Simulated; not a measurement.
Reactions of CH4FIOSi, SMILES `O[SiH](I)CF`.

Calculated with an electronic-structure code (gas phase, PBE0-D4/def2-TZVP geometries, no zero-point term in ΔE). CCSD(T)/CBS adds triple-zeta CCSD(T) − MP2 to the extrapolated MP2 energy (def2 sets, frozen cores). This one scheme is used for every species. Functionals use def2-TZVPP. Elements past krypton have def2 core potentials. For Ge, I outer-core shells are correlated without core-valence functions, which leaves a few kJ/mol of doubt a bond. Scalar relativity is left out up to krypton. One conformer a species, not always the lowest.

```tsv
reaction	ωB97X-V (kJ/mol)
`O[SiH](I)CF` + HCl → `O[SiH](Cl)CF` + HI	-19
`O[SiH](I)CF` + `BC` → `CB[SiH](O)I` + `CF`	-4
`O[SiH](I)CF` + `BC(=C)CC` → `C[SiH](O)CF` + `BC(=C)CI`	87
`O[SiH](I)CF` + `C=CSC[SiH3]` → `C=C[SiH](O)I` + `FCSC[SiH3]`	-23
`O[SiH](I)CF` → `FCI` + `O[SiH]`	321
`O[SiH](I)CF` + `[F][GeH2][Cl]` → `O[SiH](Cl)CF` + `[F][GeH2][I]`	-22
`O[SiH](I)CF` + `O=C[SiH2]Cl` → `O=C[SiH](O)CF` + `Cl[SiH2]I`	4
`O[SiH](I)CF` + H₂ → `FC[SiH2]I` + H₂O	82
`O[SiH](I)CF` + `[AlH3]` → `O[SiH]([AlH2])CF` + HI	109
`O[SiH](I)CF` + CH₄ → `C[SiH](O)CF` + HI	91
```

Task: Give the CCSD(T)/CBS values in the same order. (Estimate.)

Result: the program gave: -12, -8, 83, -24, 314, -21, 4, 81, 113, 97 kJ/mol.

Largest T1 diagnostic: 0.016, for `O[SiH]`.

Wall-clock times of runs on species here (2 to 14 atoms): PBE0-D4/def2-TZVPP single point (26 runs), 0.05 to 5.5 s each on 2 to 4 threads; CCSD(T)/def2-TZVPP single point (26 runs), 0.1 s to 4.7 min each on 2 to 4 threads, plus one NVIDIA H100 GPU for one of the runs. They ran on various Arm Neoverse and Intel Xeon processors (where recorded). Some hosts and some GPUs were shared, and the program was a development build.
